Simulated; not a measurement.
Values are calculated unless marked as measured or tabulated.
Species: the berkelium ion Bk2+. Configuration: [Rn] 5f9. Level of theory: Dirac Kohn-Sham, PBEsol, spin-unpolarised, spherical densities, finite nucleus; open shells are shared between the two j in proportion to 2j + 1; Fermi nuclear charge, rms radius 5.82 fm (estimated from 0.836 A^(1/3) + 0.57 fm) (a radial shooting solver on a logarithmic mesh with Libxc functionals).

Spin-orbit splittings of the eigenvalues, e(l+1/2) - e(l-1/2), with zeta = 2 splitting/(2l+1) and mean radii in bohr:

\begin{tabular}{lrrrrr}
shell & occ. & splitting (eV) & zeta (eV) & <r> j=l-1/2 & <r> j=l+1/2 \\ \hline
2p & 6 & 4994 & 3329 & 0.04177 & 0.05271 \\
3p & 6 & 1166 & 777.6 & 0.1271 & 0.1467 \\
3d & 10 & 229.3 & 91.72 & 0.1261 & 0.1317 \\
4p & 6 & 312.3 & 208.2 & 0.2910 & 0.3289 \\
4d & 10 & 56.34 & 22.53 & 0.3234 & 0.3345 \\
4f & 14 & 15.33 & 4.380 & 0.3190 & 0.3243 \\
5p & 6 & 78.70 & 52.47 & 0.6218 & 0.7023 \\
5d & 10 & 11.71 & 4.683 & 0.7743 & 0.8024 \\
5f & 9 & 1.471 & 0.4202 & 1.205 & 1.249 \\
6p & 6 & 12.22 & 8.145 & 1.487 & 1.747 \\
\end{tabular}

Run time: the calculation behind this took 0.26 s on one thread (processor not recorded).
